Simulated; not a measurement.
The Ga1–H2 bond of GaH5O (SMILES O.[GaH3]) is stretched (multiplicity 1, the rest rigid).
Geometry at rest (charge 0, multiplicity 1):
```csv
atom,x (Å),y (Å),z (Å)
Ga,-0.4504,0.2318,-0.0715
H,-0.6544,0.7089,1.4149
H,0.1412,1.2627,-1.1159
H,-1.2240,-1.0251,-0.6195
O,1.4673,-0.8353,0.3011
H,2.1412,-0.2330,0.6400
H,1.8183,-1.2161,-0.5134
```

Cores are frozen in the correlated methods. Filled d and f shells under p-block atoms count as core.

Programs: an electronic-structure code (Gaussian orbitals).

Energies above the point at 1.574 Å (the B3LYP-D3(BJ) bond length), FIC-MRCISD+Q on CASSCF(2,2)/cc-pVTZ (kcal/mol): 5.98 at 1.417 Å; 2.52 at 1.732 Å; 85.92 at 5.038 Å.

Q: Take the last value as the depth D of a Morse curve D(1 − e^(−a(R − R₀)))², fit a and R₀ to the two near points, and test it at 2.125 and 2.755 Å.

A: 
With D = 85.9, both near points (counted from the curve's value at 1.574 Å) are met by a = 1.35 Å⁻¹ and R₀ = 1.591 Å, so k = 2Da² = 313 kcal/(mol Å²). The curve then gives 22.7 and 53.9 kcal/mol; the level itself gives 22.8 and 56.7, so Morse is off by -0.1 and -2.8.

The program is an electronic-structure code.
